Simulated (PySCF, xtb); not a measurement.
chloro(chlorosilylmethyl)silane (CH6Cl2Si2), SMILES Cl[SiH2]C[SiH2]Cl.

GFN2-xTB run with xtb 6.7.1 at its own geometry gives an orbital gap of 5.62 eV and a dipole moment of 1.92 D.

Coordinates come from a PBE0-D3(BJ)/def2-SVP optimisation. Other conformers were not sampled.

Question: What does PBE/def2-TZVP in PySCF give? (An estimate is asked for; the answer gives what the named calculation found.)

Answer: gap 6.29 eV (levels -7.35 and -1.05 eV), dipole 1.60 D.
